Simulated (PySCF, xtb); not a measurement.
Al(H)(OH)2(MeCN) (C₂H₆AlNO₂), SMILES CC#N.[OH][AlH][OH] (of its parts, which are bonded in the computed structure), neutral, multiplicity 1.

GFN2-xTB run with xtb 6.7.1 at its own geometry gives an orbital gap of 3.09 eV and a dipole moment of 6.55 D.

The structure is a stationary point at PBE0-D3(BJ)/def2-SVP. The structure was generated by enumeration; whether it is a known compound was not checked. Other conformers were not sampled.

**Question.** What does HF/def2-TZVP (PySCF) give? (Estimate from the structure and the level; the computed values follow.)

**Answer.** gap 13.34 eV (levels -10.81 and 2.53 eV), dipole 7.88 D.
